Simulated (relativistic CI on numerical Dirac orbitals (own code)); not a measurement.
**Radial parameters of Mc CXI**

Calculated at this level of theory: Dirac-Coulomb-Breit CI, separate exchange-only KLI orbitals for each configuration, model QED (radiative potential, 1s self-energy scaled to tabulated hydrogen-like ionisation energies up to Z = 110 and extrapolated), unscaled Slater integrals (own radial code, finite nucleus).

Slater integrals F^k, G^k are unscaled and averaged over j, outside the closed core 1s2; ζ comes from projecting the Hamiltonian with its Breit term on Σ l·s of the shell.

- 2s2 2p: ζ(2p) = 7.1909e+07 cm⁻¹; <r>(2p) = 0.03702, <r^2>(2p) = 0.001743 (bohr units).
- 2s 2p2: F^2(2p,2p) = 2.3601e+06, G^1(2s,2p) = 2.7656e+06, ζ(2p) = 7.1941e+07 cm⁻¹; <r>(2s) = 0.03713, <r^2>(2s) = 0.001706, <r>(2p) = 0.03702, <r^2>(2p) = 0.001743 (bohr units).
- 2p3: F^2(2p,2p) = 2.3589e+06, ζ(2p) = 7.1975e+07 cm⁻¹; <r>(2p) = 0.03704, <r^2>(2p) = 0.001745 (bohr units).

Averages of the first 10 configurations, taken without configuration mixing, which lowers the lowest level and can move excited configurations by several eV; other configurations of the list can lie among them:

| Configuration | Parity | States | Average energy above the lowest level (eV) |
| --- | --- | --- | --- |
| 2s2 2p | odd | 6 | 8909.4 |
| 2s 2p2 | even | 30 | 18194.2 |
| 2p3 | odd | 20 | 27602.4 |
| 2s2 3s | even | 2 | 33706.2 |
| 2s2 3p | odd | 6 | 36475.1 |
| 2s2 3d | even | 10 | 38339.5 |
| 2p2 3s | even | 30 | 52336.9 |
| 2s 2p 3s | odd | 24 | 42959.6 |
| 2p2 3p | odd | 90 | 55072.6 |
| 2s2 4s | even | 2 | 44872.2 |

The calculation behind this took 0.93 s of wall time on one thread (processor not recorded).
